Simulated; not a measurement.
Species: Es2+. Configuration: [Rn] 5f10 7p1 (not the ground configuration).

Method: Dirac Kohn-Sham, PBE, spin-unpolarised, spherical densities, finite nucleus; open shells are shared between the two j in proportion to 2j + 1; Fermi nuclear charge, rms radius 5.85 fm (estimated from 0.836 A^(1/3) + 0.57 fm); computed with a radial shooting solver on a logarithmic mesh with Libxc functionals.

Energy parts (eV):
| part | energy |
|---|---|
| total | -924329.35 |
| kinetic | 1181293.83 |
| electron-nucleus | -2429740.36 |
| Hartree | 339061.61 |
| exchange-correlation | -14944.43 |

Orbitals (lengths in bohr, moments of r in powers of bohr; r(max) is where P^2 peaks; r(90%) holds 90 % of the orbital's charge):
orbital      occ.  eigenvalue (eV)  r(90%)       <r^4>      <r^2>    r(max)  small-component weight
1s1/2           2        -138609.7  0.0228   1.315e-07  0.0002116  0.007067                1.51e-01
2s1/2           2        -26655.34  0.0801  0.00001713   0.003076   0.04325                3.62e-02
2p1/2           2        -25808.40  0.0689   9.523e-06   0.002077   0.03013                3.65e-02
2p3/2           4        -20259.50  0.0838  0.00002060   0.003233   0.04002                2.98e-02
3s1/2           2        -6899.121   0.195   0.0006080    0.01996    0.1226                1.26e-02
3p1/2           2        -6503.247   0.187   0.0005068    0.01776    0.1129                1.26e-02
3p3/2           4        -5200.321   0.214   0.0008867    0.02379    0.1323                1.06e-02
3d3/2           4        -4575.012   0.191   0.0005502    0.01768    0.1011                1.05e-02
3d5/2           6        -4322.702   0.198   0.0006422    0.01926    0.1062                1.00e-02
4s1/2           2        -1846.321   0.407     0.01189    0.09117    0.2720                4.70e-03
4p1/2           2        -1662.021   0.407     0.01185    0.08997    0.2671                4.60e-03
4p3/2           4        -1309.956   0.461     0.01947     0.1158    0.3039                3.84e-03
4d3/2           4        -1018.098   0.463     0.01956     0.1130    0.2906                3.63e-03
4d5/2           6        -955.2335   0.479     0.02230     0.1209    0.3008                3.45e-03
4f5/2           6        -570.7024   0.473     0.02105     0.1100    0.2515                3.11e-03
4f7/2           8        -553.3543   0.480     0.02240     0.1137    0.2559                3.04e-03
5s1/2           2        -439.2559   0.816      0.1959     0.3745    0.5545                1.62e-03
5p1/2           2        -363.4551   0.847      0.2266     0.3995    0.5660                1.52e-03
5p3/2           4        -273.0778   0.962      0.3768     0.5145    0.6395                1.23e-03
5d3/2           4        -161.8185    1.08      0.5845     0.6243    0.6780                1.02e-03
5d5/2           6        -148.3784    1.12      0.6783     0.6717    0.7011                9.56e-04
6s1/2           2         -79.1492    1.80       4.606      1.792     1.161                3.98e-04
6p1/2           2         -56.3044    2.02       7.202      2.207     1.255                3.22e-04
6p3/2           4         -41.6317    2.38       13.97      3.059     1.461                2.31e-04
5f5/2     4.28571         -27.3998    1.72       4.106      1.417    0.8343                5.16e-04
5f7/2     5.71429         -25.4967    1.78       4.743      1.510    0.8514                4.91e-04
7s1/2           0         -18.2397    4.47       171.7      10.93     2.810                6.59e-05
6d3/2           0         -17.3931    3.60       70.74      6.520     1.937                1.06e-04
6d5/2           0         -16.3916    3.78       86.03      7.204     2.036                9.47e-05
7p1/2    0.333333         -13.5987    5.29       334.7      15.24     3.324                4.69e-05
7p3/2    0.666667         -11.7319    5.96       545.9      19.65     3.858                3.77e-05

The highest occupied level is 7p3/2 at -11.732 eV. The configuration is held as typed, so some empty levels lie below it. Summed over all electrons, <r^2> = 67.20 bohr^2, which gives a Langevin (diamagnetic) susceptibility term of -53.2 x 10^-6 cm^3/mol.

Run time: the run behind this needed 0.21 s (wall time) on one thread (processor not recorded).
